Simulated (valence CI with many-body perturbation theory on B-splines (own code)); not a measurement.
# Mc XXXIII: fill in the table

Calculated by valence CI with perturbative core correlation (CI+MBPT): five valence electrons over a frozen Dirac-Fock core [Xe] 4f14 5d10, radial functions for each j: 7 s, 7 p, 7 d, 7 f, 4 g, 2 h, with the one-electron correlation potential Σ1 (screened to all orders), the two-electron term Σ2, the three-electron term Σ3, Breit, model QED; selected single and double excitations, second order for the rest, scaled by the run's own slope (own B-spline code, finite nucleus).

The last digits are not significant, and no measured levels were compared; by estimate large intervals hold to a few tenths of a per cent, small ones and those within an open d or f shell to about a per cent. Among the levels kept, up to 990 cm⁻¹ of a level comes from second order outside the variational space, and about a tenth of that is noise between levels of different J, which matters for small intervals. The start configuration was taken from a lighter ion of the sequence.

| Level | E (eV) |
| --- | --- |
| (5f5/2^5) J=5/2 | 0.000 |
| (5f5/2^4 5f7/2) J=7/2 [a] | 8.018 |
| (5f5/2^4 5f7/2) J=5/2 [a] | 8.684 |
| (5f5/2^4 5f7/2) J=3/2 [a] | 9.111 |
| (5f5/2^4 6s) J=7/2 | 9.141 |
| (5f5/2^4 5f7/2) J=1/2 | 10.034 |
| (5f5/2^4 5f7/2) J=15/2 | ? |
| (5f5/2^4 5f7/2) J=9/2 [a] | ? |
| (5f5/2^4 6s) J=9/2 | 10.925 |
| (5f5/2^4 5f7/2) J=11/2 [a] | 11.605 |
| (5f5/2^4 5f7/2) J=13/2 | 12.019 |
| (5f5/2^4 6s) J=3/2 | 12.385 |
| (5f5/2^4 5f7/2) J=7/2 [b] | 12.428 |
| (5f5/2^4 6s) J=5/2 | 13.045 |
| (5f5/2^4 5f7/2) J=9/2 [b] | ? |
| (5f5/2^4 5f7/2) J=5/2 [b] | 14.512 |
| (5f5/2^4 5f7/2) J=11/2 [b] | 15.209 |
| (5f5/2^4 5f7/2) J=3/2 [b] | ? |
| (5f5/2^3 5f7/2^2) J=9/2 [a] | ? |
| (5f5/2^3 5f7/2 6s) J=11/2 [a] | ? |

Levels are named by their leading jj configuration (3d3/2^4 stands for four electrons in 3d with j = 3/2), which in mixed levels can hold well under half, so a name can repeat and another be missing. Letters in brackets count levels of one name in rising energy.

The levels stand in rising order. What does the calculation give for the missing energies?

(5f5/2^4 5f7/2) J=15/2 10.839; (5f5/2^4 5f7/2) J=9/2 [a] 10.848; (5f5/2^4 5f7/2) J=9/2 [b] 13.724; (5f5/2^4 5f7/2) J=3/2 [b] 15.628; (5f5/2^3 5f7/2^2) J=9/2 [a] 17.978; (5f5/2^3 5f7/2 6s) J=11/2 [a] 18.194.

Time and hardware: the calculation behind this needed 21 min of wall time on one thread of Intel Xeon at 2.3 GHz. The host was shared, so the time is rough.
